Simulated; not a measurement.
Consider the isomerisation: `FC(F)CCC(F)F` → `CC(F)C(F)(F)CF`.

Isolated molecules relaxed with PBE0-D4/def2-TZVP; ΔE leaves out vibrations. CCSD(T)/CBS is the MP2 limit (def2-TZVPP, def2-QZVPP) plus CCSD(T) − MP2 in def2-TZVPP, frozen cores. Functionals use def2-TZVPP. Each species was taken in one conformer, which may not be the lowest.

```tsv
level	ΔE (kJ/mol)
ωB97X-V	27.4
PBE	31.4
revPBE	32.1
CCSD(T)/def2-SVP	30.1
```

Problem. What does CCSD(T)/CBS give? (Estimate.)

Solution. The program gave: +28.2 kJ/mol. The listed levels differ from it by -0.8, 3.2, 3.9, 1.9 kJ/mol.

Largest T1 diagnostic among the species: 0.011.

Leaving LDA and LC-ωPBE aside and taking each functional with its dispersion term where it has one, the values, not all of them listed here, spread over 6.9 kJ/mol, from B97M-V to PBE-QIDH.

CCSD(T)/CBS has its own doubt, a few kJ/mol and more with outer-core shells, so smaller differences from it don't rank the levels.

Wall times of runs on species here (14 atoms): B97M-V/def2-TZVPP single point (2 runs), 3.6 to 14 s each; PBE0-D4/def2-TZVP vibrational analysis, 3.6 min. They ran on one NVIDIA H100 GPU, with 2 threads of AMD EPYC 7R13. The hosts and some GPUs were shared with other jobs. The program was a development build.
